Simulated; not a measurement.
At7+, 78 electrons, occupied as [Xe] 4f14 5d10.

Calculated with a radial shooting solver on a logarithmic mesh with Libxc functionals: scalar-relativistic Kohn-Sham, LDA (Slater exchange, VWN5 correlation), spin-polarised, spherical densities, finite nucleus; Fermi nuclear charge, rms radius 5.5391 fm.

Energy parts (eV):
part                       energy
total                  -621420.03
kinetic                 709242.87
electron-nucleus      -1550098.00
Hartree                 230222.38
exchange-correlation    -10787.29

Orbitals (lengths in bohr, moments of r in powers of bohr; r(90%) holds 90 % of the orbital's charge):
orbital,occ.,eigenvalue (eV),r(90%)
1s,2,-95871.68,0.0281
2s,2,-17455.19,0.100
2p,6,-14871.76,0.0961
3s,2,-4324.395,0.244
3p,6,-3591.095,0.252
3d,10,-2874.281,0.237
4s,2,-1083.855,0.521
4p,6,-843.4776,0.562
4d,10,-575.1873,0.604
4f,14,-281.4604,0.656
5s,2,-272.1387,1.11
5p,6,-202.0848,1.27
5d,10,-123.4728,1.59
6s,0,-94.7492,2.36
6p,0,-75.7240,2.72

The highest occupied level is 5d at -123.47 eV. Summed over all electrons, <r^2> = 26.71 bohr^2, which gives a Langevin (diamagnetic) susceptibility term of -21.2 x 10^-6 cm^3/mol.

The run behind this needed 0.29 s of wall time on one thread (processor not recorded).
